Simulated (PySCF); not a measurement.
Isomers of C3H10O2Si3, mass 161.999 u with the commonest isotopes. Theory: PBE0/pcSseg-1 in PySCF (dipole) on a GFN2-xTB geometry, gas phase. One conformer each, none proved a minimum here; rigid rotors.

**Question.** Order these by rotational constant C, largest first.
A. `[CH3:1][O:2][C@@H:3]1[SiH2:4][SiH2:5][SiH2:6][C:7]1=[O:8]` with C1–O2–C3–Si4 -164°, O2–C3–Si4–Si5 -61°, C3–Si4–Si5–Si6 -19°, Si4–Si5–Si6–C7 -8°, Si5–Si6–C7–O8 -124°
B. `[O:1]=[CH:2][SiH2:3][C:4]([SiH3:5])([SiH3:6])[CH:7]=[O:8]` with O1–C2–Si3–C4 -118°, C2–Si3–C4–Si5 -68°, Si3–C4–C7–O8 120°
C. `[SiH3:1][O:2][C@@:3]1([SiH3:4])[CH:5]=[CH:6][O:7][SiH2:8]1` with Si1–O2–C3–Si4 -156°

**Answer.** A (997.9 MHz), C (819.2 MHz), B (739.6 MHz).

**Question.** Order these by out-of-plane moment Σ m c² = (Ia + Ib − Ic)/2, largest first.
A. `[SiH3:1][O:2][C@@:3]1([SiH3:4])[CH:5]=[CH:6][O:7][SiH2:8]1` with Si1–O2–C3–Si4 -156°
B. `[O:1]=[CH:2][SiH2:3][C:4]([SiH3:5])([SiH3:6])[CH:7]=[O:8]` with O1–C2–Si3–C4 -118°, C2–Si3–C4–Si5 -68°, Si3–C4–C7–O8 120°
C. `[CH3:1][O:2][C@@H:3]1[SiH2:4][SiH2:5][SiH2:6][C:7]1=[O:8]` with C1–O2–C3–Si4 -164°, O2–C3–Si4–Si5 -61°, C3–Si4–Si5–Si6 -19°, Si4–Si5–Si6–C7 -8°, Si5–Si6–C7–O8 -124°

**Answer.** C (162.70 u·Å²), B (130.77 u·Å²), A (103.17 u·Å²).

**Question.** Order these by rotational constant A, smallest first.
A. `[SiH3:1][O:2][C@@:3]1([SiH3:4])[CH:5]=[CH:6][O:7][SiH2:8]1` with Si1–O2–C3–Si4 -156°
B. `[O:1]=[CH:2][SiH2:3][C:4]([SiH3:5])([SiH3:6])[CH:7]=[O:8]` with O1–C2–Si3–C4 -118°, C2–Si3–C4–Si5 -68°, Si3–C4–C7–O8 120°
C. `[CH3:1][O:2][C@@H:3]1[SiH2:4][SiH2:5][SiH2:6][C:7]1=[O:8]` with C1–O2–C3–Si4 -164°, O2–C3–Si4–Si5 -61°, C3–Si4–Si5–Si6 -19°, Si4–Si5–Si6–C7 -8°, Si5–Si6–C7–O8 -124°

**Answer.** C (1308 MHz), A (1371 MHz), B (1618 MHz).

```tsv
SMILES	point group	Ia (u·Å²)	Ib (u·Å²)	Ic (u·Å²)	κ	μa (D)	μb (D)	μc (D)
CO[C@@H]1[SiH2][SiH2][SiH2]C1=O	C1	386.25	445.57	506.42	-0.12	0.23	1.70	2.03
O=C[SiH2]C([SiH3])([SiH3])C=O	C1	312.38	632.45	683.28	-0.86	0.11	0.32	0.28
[SiH3]O[C@@]1([SiH3])C=CO[SiH2]1	C1	368.73	454.57	616.95	0.06	0.31	0.24	0.32
```

Run times: 3 timed runs behind this (PBE0/pcSseg-1 NMR shielding; inputs of 18 atoms) took 41 to 75 s of wall time each, on one thread of Arm Neoverse N1 or Arm Neoverse V1. The hosts were shared with other jobs, which can slow a run.
